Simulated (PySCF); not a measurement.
This PySCF input asks for the NMR shieldings of SMILES B/C=[CH]/[GeH2][CH2]C#C, C$_{5}$H$_{9}$BGe; the geometry comes from GFN2-xTB.

```python
import basis_set_exchange as bse
import numpy as np
from pyscf import gto, dft
from pyscf.prop import nmr

atoms = """
B    -3.211376    1.174757    0.224203
C    -2.187236    0.022483    0.180130
C    -0.933055    0.114956    0.647293
Ge    0.394841   -1.313483    0.588198
C     1.949359   -0.814254   -0.563351
C     2.604497    0.370744   -0.071619
C     3.123309    1.359066    0.362491
H    -4.284653    1.028216   -0.216693
H    -2.909957    2.198452    0.702131
H    -2.474172   -0.935648   -0.247294
H    -0.604866    1.055559    1.074592
H     0.902448   -1.614893    1.974571
H    -0.234263   -2.577522    0.053280
H     2.660347   -1.643410   -0.586094
H     1.597480   -0.639522   -1.583329
H     3.599699    2.223444    0.717562
"""
names = dict.fromkeys(["B", "C", "Ge", "H"], "pcSseg-1")
basis = {el: gto.basis.parse(bse.get_basis(n, elements=[el], fmt="nwchem")) for el, n in names.items()}
mol = gto.M(atom=atoms, basis=basis, charge=0, verbose=0)
mf = dft.RKS(mol, xc="PBE0")
mf.grids.level = 2
mf.grids.alignment = dft.numint.BLKSIZE   # the property module wants whole blocks of grid points
mf.conv_tol = 1e-9
mf.kernel()

calc = nmr.RKS(mf)   # GIAO
C = mf.mo_coeff
Co = C[:, mf.mo_occ > 0]
resp = mf.gen_response(singlet=True, hermi=2)
def vind(x):   # induced exchange potential for any number of trial vectors
    d = np.einsum("pi,xij,qj->xpq", C, 2 * x.reshape(-1, C.shape[1], Co.shape[1]), Co, optimize=True)
    return np.einsum("xpq,pi,qj->xij", resp(d - d.transpose(0, 2, 1)), C, Co, optimize=True).ravel()
mo1, _ = nmr.rhf.solve_mo1(calc, with_cphf=vind)
sigma = calc.kernel(mo1)
for i, s in enumerate(sigma):   # ppm
    print("%2d %-2s %9.2f" % (i, mol.atom_pure_symbol(i), np.trace(s) / 3))
```

Task: Give the expected output.

Result: 
```
 0 B      28.97
 1 C      22.22
 2 C       4.86
 3 Ge   1466.26
 4 C     182.31
 5 C     101.02
 6 C     112.35
 7 H      24.77
 8 H      24.92
 9 H      23.57
10 H      23.42
11 H      27.13
12 H      27.40
13 H      29.73
14 H      29.67
15 H      30.28
```

These numbers come from an equivalent density-fitted implementation of the same equations, which agrees with the script to about 0.01 ppm for H and up to a few tenths of a ppm for heavy atoms, so last digits may differ.

Relativistic effects, spin–orbit coupling among them, are left out; they matter for Ge and for the light atoms bonded to it.

Size and cost of the density-fitted run: 188 basis functions, 35 s wall time on 1 thread of an Arm Neoverse V2, shared host; peak memory 0.98 GiB.
